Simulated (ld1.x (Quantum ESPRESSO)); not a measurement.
## Pseudopotential generation for Rn: RRKJ, PBE, scalar-relativistic.

Input for ld1.x (Quantum ESPRESSO) 7.5:

```
&input
   title='Rn', zed=86., rel=1, dft='PBE', iswitch=3,
   config='[Xe] 4f14 5d10 6s2 6p6',
   nld=3, rlderiv=2.00, eminld=-5.0, emaxld=5.0, deld=0.02
 /
 &inputp
   pseudotype=2, tm=.false., lloc=0,
   nlcc=.true., rcore=0.85,
   file_pseudopw='Rn.UPF', file_wfcaegen='ae.wfc', file_wfcncgen='nc.wfc', file_beta='beta', file_chi='chi'
 /
3
6P  2  1   6.00   0.00  1.85  1.85  0.0
5D  3  2  10.00   0.00  1.10  1.10  0.0
6S  1  0   2.00   0.00  1.50  1.50  0.0
 &test
   configts(1)='5d10 6s2 6p6'
 /
```

Command:

```bash
ld1.x < Rn.in > Rn.out
```

The program printed (shortened: banner, matrices, multipoles, cross overlaps and the repeated all-electron block are left out):

```
Program LD1 v.7.5
     --------------------------- All-electron run ----------------------------

     Rn
     scalar relativistic calculation

     atomic number is 86.00
     dft =PBE   lsd =0 sic =0 latt =0  beta=0.20 tr2=1.0E-14
     Exchange-correlation= PBE
                           (   1   4   3   4   0   0   0)
     mesh =1285 r(mesh) =  99.05277 a.u. xmin = -7.00 dx = 0.01250
     1 Ry =  13.60569312 eV, c = 137.03599908

     n l     nl                  e(Ry)          e(Ha)          e(eV)
     1 0     1S 1( 2.00)     -7250.8474     -3625.4237    -98652.8048
     2 0     2S 1( 2.00)     -1320.3284      -660.1642    -17963.9834
     2 1     2P 1( 6.00)     -1119.0420      -559.5210    -15225.3414
     3 0     3S 1( 2.00)      -323.8099      -161.9049     -4405.6580
     3 1     3P 1( 6.00)      -266.9205      -133.4603     -3631.6391
     4 0     4S 1( 2.00)       -77.1978       -38.5989     -1050.3295
     4 1     4P 1( 6.00)       -58.5804       -29.2902      -797.0274
     3 2     3D 1(10.00)      -212.5576      -106.2788     -2891.9934
     5 0     5S 1( 2.00)       -14.8207        -7.4103      -201.6453
     5 1     5P 1( 6.00)        -9.3917        -4.6958      -127.7804
     4 2     4D 1(10.00)       -38.1697       -19.0848      -519.3251
     4 3     4F 1(14.00)       -15.9245        -7.9623      -216.6643
     5 2     5D 1(10.00)        -3.4005        -1.7002       -46.2660
     6 0     6S 1( 2.00)        -1.6081        -0.8040       -21.8787
     6 1     6P 1( 6.00)        -0.5670        -0.2835        -7.7151

     final scf error:  1.4E-15 reached in  26 iterations

     Etot =  -47113.202978 Ry,  -23556.601489 Ha, -641007.781760 eV

     Ekin =   54073.064525 Ry,   27036.532263 Ha,  735701.522153 eV
     Encl = -118251.269347 Ry,  -59125.634674 Ha,-1608890.482141 eV
     Eh   =   17904.137059 Ry,    8952.068529 Ha,  243598.194452 eV
     Exc  =    -839.135215 Ry,    -419.567608 Ha,  -11417.016224 eV

     normalization and overlap integrals

     s(1S/1S) =  1.000000  <r> =   0.0150  <r2> =    0.0003  r(max) =   0.0092
     s(2S/2S) =  1.000000  <r> =   0.0632  <r2> =    0.0047  r(max) =   0.0534
     s(2P/2P) =  1.000000  <r> =   0.0580  <r2> =    0.0041  r(max) =   0.0449
     s(3S/3S) =  1.000000  <r> =   0.1631  <r2> =    0.0304  r(max) =   0.1508
     s(3P/3P) =  1.000000  <r> =   0.1660  <r2> =    0.0320  r(max) =   0.1527
     s(4S/4S) =  1.000000  <r> =   0.3565  <r2> =    0.1434  r(max) =   0.3356
     s(4P/4P) =  1.000000  <r> =   0.3817  <r2> =    0.1654  r(max) =   0.3572
     s(3D/3D) =  1.000000  <r> =   0.1506  <r2> =    0.0265  r(max) =   0.1235
     s(5S/5S) =  1.000000  <r> =   0.7687  <r2> =    0.6608  r(max) =   0.7194
     s(5P/5P) =  1.000000  <r> =   0.8707  <r2> =    0.8521  r(max) =   0.8051
     s(4D/4D) =  1.000000  <r> =   0.3987  <r2> =    0.1832  r(max) =   0.3617
     s(4F/4F) =  1.000000  <r> =   0.4072  <r2> =    0.1963  r(max) =   0.3192
     s(5D/5D) =  1.000000  <r> =   1.0766  <r2> =    1.3274  r(max) =   0.9353
     s(6S/6S) =  1.000000  <r> =   1.8635  <r2> =    3.9096  r(max) =   1.6416
     s(6P/6P) =  1.000000  <r> =   2.4794  <r2> =    7.0557  r(max) =   2.0558

     ------------------------ End of All-electron run ------------------------

     --------------------- Generating NC pseudopotential ---------------------

      Generating local pot.: lloc=0, matching radius rcloc =   1.5000

      Computing core charge for nlcc:

       r > 0.86 : true rho core
       r < 0.86 : rho core = a sin(br)/r    a=  30.83  b=   2.92

      Integrated core pseudo-charge :  13.46

      Wfc   6P  rcut= 1.860  Estimated cut-off energy=       49.54 Ry
      This function has    0 nodes for 0 < r <    1.860

      Wfc   5D  rcut= 1.100  Estimated cut-off energy=      192.35 Ry
      This function has    0 nodes for 0 < r <    1.100

     ------------------- End of pseudopotential generation -------------------

     Computing logarithmic derivative in   1.99256
     Message from routine compute phi:
     negative determinant

      ld=  -0.489903 f2ae  0.687286 faenor  0.601884
     Computing logarithmic derivative in   1.99256
     Computing the partial wave expansion
       no projector for channel:   0
     R is outside the sphere for l=    1 j= 0.00
     R is outside the sphere for l=    2 j= 0.00

     ---------------------- Testing the pseudopotential ----------------------

     Rn
     scalar relativistic calculation

     atomic number is 86.00   valence charge is 18.00
     dft =PBE   lsd =0 sic =0 latt =0  beta=0.20 tr2=1.0E-14
     mesh =1285 r(mesh) =  99.05277 xmin = -7.00 dx = 0.01250

     n l     nl             e AE (Ry)        e PS (Ry)    De AE-PS (Ry)
     3 2     5D   1(10.00)       -3.40048       -3.40050        0.00001
     1 0     6S   1( 2.00)       -1.60805       -1.60806        0.00000
     2 1     6P   1( 6.00)       -0.56705       -0.56705        0.00000

     eps = 8.0E-16  iter =  5

     Etot =  -47113.202978 Ry,  -23556.601489 Ha, -641007.781760 eV
     Etotps =  -249.969193 Ry,    -124.984597 Ha,   -3401.004130 eV

     Ekin =     105.250702 Ry,      52.625351 Ha,    1432.008752 eV
     Encl =    -353.924031 Ry,    -176.962015 Ha,   -4815.381751 eV
     Ehrt =     183.778298 Ry,      91.889149 Ha,    2500.431128 eV
     Ecxc =     -58.018973 Ry,     -29.009487 Ha,    -789.388343 eV
     (Ecc =     -29.717553 Ry,     -14.858776 Ha,    -404.327900 eV)
     Epseu=    -127.055189 Ry,     -63.527595 Ha,   -1728.673917 eV

     ---------------------- End of pseudopotential test ----------------------
```

Generation and configuration tests took about 1.4 s on one core of a shared server CPU.

Transferability test of the new file with ld1.x, input:

```
&input
   title='Rn', zed=86., rel=1, dft='PBE', iswitch=2,
   config='[Xe] 4f14 5d10 6s2 6p6'
 /
 &test
   file_pseudo='Rn.UPF', nconf=8,
   configts(1)='5d10 6s2 6p6',
   configts(2)='5d10 6s2 6p5',
   configts(3)='5d10 6s2 6p4',
   configts(4)='5d10 6s2 6p3',
   configts(5)='5d10 6s2 6p2',
   configts(6)='5d10 6s1 6p6',
   configts(7)='5d10 6s2 6p5.5',
   configts(8)='5d9 6s2 6p6'
 /
```

```bash
ld1.x < Rn.test.in > Rn.test.out
```

Pseudopotential blocks of its output, shortened (energy terms left out):

```
     ---------------------- Testing the pseudopotential ----------------------

     n l     nl             e AE (Ry)        e PS (Ry)    De AE-PS (Ry)
     3 2     5D   1(10.00)       -3.40048       -3.40050        0.00001
     1 0     6S   1( 2.00)       -1.60805       -1.60806        0.00000
     2 1     6P   1( 6.00)       -0.56705       -0.56705        0.00000

     eps = 8.1E-15  iter = 15

     Etot =  -47113.202978 Ry,  -23556.601489 Ha, -641007.781761 eV
     Etotps =  -249.969194 Ry,    -124.984597 Ha,   -3401.004137 eV

     ---------------------- End of pseudopotential test ----------------------

          ---------------------- Testing the pseudopotential ----------------------

     n l     nl             e AE (Ry)        e PS (Ry)    De AE-PS (Ry)
     3 2     5D   1(10.00)       -4.08913       -4.08390       -0.00522  !
     1 0     6S   1( 2.00)       -2.26241       -2.26131       -0.00110
     2 1     6P   1( 5.00)       -1.17196       -1.17159       -0.00037

     eps = 9.2E-15  iter = 23

     Etot =  -47112.339363 Ry,  -23556.169681 Ha, -640996.031674 eV
     Etotps =  -249.105300 Ry,    -124.552650 Ha,   -3389.250263 eV
     dEtot_ae =       0.863615 Ry
     dEtot_ps =       0.863894 Ry,   Delta E=      -0.000278 Ry

     ---------------------- End of pseudopotential test ----------------------

          ---------------------- Testing the pseudopotential ----------------------

     n l     nl             e AE (Ry)        e PS (Ry)    De AE-PS (Ry)
     3 2     5D   1(10.00)       -4.85594       -4.84311       -0.01282  !
     1 0     6S   1( 2.00)       -2.97917       -2.97654       -0.00263
     2 1     6P   1( 4.00)       -1.83411       -1.83318       -0.00093

     eps = 5.9E-15  iter = 23

     Etot =  -47110.841287 Ry,  -23555.420644 Ha, -640975.649324 eV
     Etotps =  -247.607090 Ry,    -123.803545 Ha,   -3368.866076 eV
     dEtot_ae =       2.361691 Ry
     dEtot_ps =       2.362104 Ry,   Delta E=      -0.000413 Ry

     ---------------------- End of pseudopotential test ----------------------

          ---------------------- Testing the pseudopotential ----------------------

     n l     nl             e AE (Ry)        e PS (Ry)    De AE-PS (Ry)
     3 2     5D   1(10.00)       -5.68669       -5.66417       -0.02252  !
     1 0     6S   1( 2.00)       -3.74482       -3.74037       -0.00445
     2 1     6P   1( 3.00)       -2.54157       -2.54005       -0.00152

     eps = 8.8E-15  iter = 29

     Etot =  -47108.658010 Ry,  -23554.329005 Ha, -640945.944313 eV
     Etotps =  -245.423888 Ry,    -122.711944 Ha,   -3339.162104 eV
     dEtot_ae =       4.544969 Ry
     dEtot_ps =       4.545306 Ry,   Delta E=      -0.000337 Ry

     ---------------------- End of pseudopotential test ----------------------

          ---------------------- Testing the pseudopotential ----------------------

     n l     nl             e AE (Ry)        e PS (Ry)    De AE-PS (Ry)
     3 2     5D   1(10.00)       -6.57232       -6.53840       -0.03392  !
     1 0     6S   1( 2.00)       -4.55063       -4.54437       -0.00626  !
     2 1     6P   1( 2.00)       -3.28650       -3.28464       -0.00186

     eps = 5.4E-16  iter = 22

     Etot =  -47105.748389 Ry,  -23552.874195 Ha, -640906.356915 eV
     Etotps =  -242.514449 Ry,    -121.257224 Ha,   -3299.577165 eV
     dEtot_ae =       7.454589 Ry
     dEtot_ps =       7.454745 Ry,   Delta E=      -0.000156 Ry

     ---------------------- End of pseudopotential test ----------------------

          ---------------------- Testing the pseudopotential ----------------------

     n l     nl             e AE (Ry)        e PS (Ry)    De AE-PS (Ry)
     3 2     5D   1(10.00)       -4.20526       -4.20812        0.00286
     1 0     6S   1( 1.00)       -2.33406       -2.33394       -0.00012
     2 1     6P   1( 6.00)       -1.22321       -1.22204       -0.00117

     eps = 3.5E-15  iter = 16

     Etot =  -47111.238833 Ry,  -23555.619416 Ha, -640981.058205 eV
     Etotps =  -248.004451 Ry,    -124.002226 Ha,   -3374.272456 eV
     dEtot_ae =       1.964145 Ry
     dEtot_ps =       1.964742 Ry,   Delta E=      -0.000597 Ry

     ---------------------- End of pseudopotential test ----------------------

          ---------------------- Testing the pseudopotential ----------------------

     n l     nl             e AE (Ry)        e PS (Ry)    De AE-PS (Ry)
     3 2     5D   1(10.00)       -3.73381       -3.73151       -0.00230
     1 0     6S   1( 2.00)       -1.92626       -1.92577       -0.00048
     2 1     6P   1( 5.50)       -0.86134       -0.86118       -0.00015

     eps = 7.7E-15  iter = 26

     Etot =  -47112.846796 Ry,  -23556.423398 Ha, -641002.935660 eV
     Etotps =  -249.612867 Ry,    -124.806434 Ha,   -3396.156069 eV
     dEtot_ae =       0.356182 Ry
     dEtot_ps =       0.356326 Ry,   Delta E=      -0.000145 Ry

     ---------------------- End of pseudopotential test ----------------------

          ---------------------- Testing the pseudopotential ----------------------

     n l     nl             e AE (Ry)        e PS (Ry)    De AE-PS (Ry)
     3 2     5D   1( 9.00)       -4.45211       -4.48476        0.03265  !
     1 0     6S   1( 2.00)       -2.41990       -2.42239        0.00249
     2 1     6P   1( 6.00)       -1.26503       -1.25828       -0.00676  !

     eps = 4.8E-15  iter = 25

     Etot =  -47109.288743 Ry,  -23554.644371 Ha, -640954.525874 eV
     Etotps =  -246.035898 Ry,    -123.017949 Ha,   -3347.488924 eV
     dEtot_ae =       3.914236 Ry
     dEtot_ps =       3.933296 Ry,   Delta E=      -0.019060 Ry

     ---------------------- End of pseudopotential test ----------------------
```
